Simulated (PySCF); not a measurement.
Protonation sites of trimethyl phosphate

Parent: trimethyl phosphate, `COP(=O)(OC)OC` (C3H9O4P). Numbering: `[CH3:1][O:2][P:3](=[O:4])([O:5][CH3:6])[O:7][CH3:8]`

Level of theory: ωB97X-D3(BJ)/def2-TZVP single points in PySCF, grid level 2; every species was optimised with PBE0-D3(BJ)/def2-SVP. ωB97X-D3(BJ) is ωB97X-V with D3(BJ) in place of VV10. Zero-point and thermal terms (298.15 K, 1 bar) come from unscaled GFN2-xTB harmonic frequencies, with soft modes damped to free rotors in the entropy. These were taken at the GFN2-xTB minima.

| site | product | PA / kJ/mol | GB / kJ/mol | gas share | above best in toluene / kJ/mol |
| --- | --- | --- | --- | --- | --- |
| O4 (oxygen on the pnictogen) | `COP(=[OH+])(OC)OC` | 909 | 882 | > 99.9 % | 0.0 |
| O2 (ether oxygen) | `COP(=O)(OC)[OH+]C` | 782 | 754 | < 0.1 % | 113.6 |

PA is −ΔH and GB is −ΔG of B + H⁺ → BH⁺ in the gas phase. Shares are Boltzmann weights among the listed products; an error of 10 kJ/mol changes a ratio about 56-fold. Sites whose products fell apart, merged with another or lost in a GFN2-xTB screen aren't listed. Values in solvent are IEF-PCM free energies relative to the most favourable product.

Among these, O4 (oxygen on the pnictogen) wins by 128 kJ/mol in gas-phase free energy over O2.

In toluene the product from O4 is solvated 111 kJ/mol more strongly than the parent (electrostatics only).

Measured values (NIST Chemistry WebBook, evaluated or the median of agreeing entries): proton affinity (−ΔH) 891 kJ/mol (computed 909, difference 19); gas-phase basicity (−ΔG) 861 kJ/mol (computed 882, difference 21). These are compared with the most favourable site that keeps the skeleton.

Hardware: 1 thread of Arm Neoverse V1, shared with other jobs. Command: `OMP_NUM_THREADS=1 python redox_run.py task.json out`. Structures, frequencies and single points: 8.1 min.

Differences come from unrounded values, so a last digit can differ from that of the printed terms.
